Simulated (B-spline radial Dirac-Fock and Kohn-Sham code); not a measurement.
## Md⁵⁷⁺: scattering cross sections and density moments

System: mendelevium as Md⁵⁷⁺ in the configuration 1s2 2s2 2p6 3s2 3p6 3d10 4s2 4p6 4d8.

Input file task.json (cfg lists n, l and occupation; rrms is the nuclear radius in fm):

```json
{"items": [{
  "Z": 101,
  "q": 57,
  "cfg": [[1, 0, 2], [2, 0, 2], [2, 1, 6], [3, 0, 2], [3, 1, 6], [3, 2, 10], [4, 0, 2], [4, 1, 6], [4, 2, 8]],
  "A": 258,
  "rrms": 5.8921,
  "do": ["scatter"],
  "s": [0.0, 0.05, 0.1, 0.15, 0.2, 0.25, 0.3, 0.35, 0.4, 0.45, 0.5, 0.6, 0.7, 0.8, 0.9, 1.0, 1.1, 1.2, 1.4, 1.6, 1.8, 2.0, 2.5, 3.0, 3.5, 4.0, 5.0, 6.0],
  "pz": [0, 0.1, 0.13, 0.18, 0.24, 0.32, 0.43, 0.58, 0.77, 1.0, 1.4, 1.9, 2.5, 3.3, 4.4, 6.0, 8.0, 11.0, 14.0, 19.0, 26.0],
  "hv_scatter": [1000, 10000, 17479.3, 20000, 50000, 100000, 500000, 1000000]
}]}
```

Launch: `python xray_run.py task.json out`

These are calculated numbers from an atomic code on a B-spline grid; the model is relativistic Hartree-Fock (Dirac-Fock) wave functions, averaged over the configuration.

| Property | Result |
| --- | --- |
| Sum of ⟨r⟩ | 7.006 bohr |
| Sum of ⟨r²⟩ | 1.705 bohr² |
| Sum of ⟨1/r⟩ | 825.08 per bohr |
| Langevin diamagnetic susceptibility | -1.35 × 10⁻⁶ cm³/mol |
| Lamb shielding (α²/3)Σ⟨1/r⟩ | 14650 ppm |

Coherent scattering is the Thomson cross section weighted by f₀², without anomalous dispersion; incoherent scattering is Klein-Nishina weighted by S. The Lamb formula is the non-relativistic shielding expression. Electron correlation is left out. A dash stands where the photon energy is too low for the impulse approximation behind that column.

| hν (keV) | coherent (b) | incoherent (b) | incoherent per electron (b) |
| --- | --- | --- | --- |
| 1 | 1286 | – | – |
| 10 | 1084 | – | – |
| 17.4793 | 816.6 | – | – |
| 20 | 735.2 | 5.053 | 0.115 |
| 50 | 272.8 | 11.23 | 0.255 |
| 100 | 98.78 | 14.36 | 0.326 |
| 500 | 6.199 | 11.87 | 0.270 |
| 1000 | 1.682 | 9.022 | 0.205 |

Incoherent scattering overtakes coherent scattering between 100 and 500 keV.
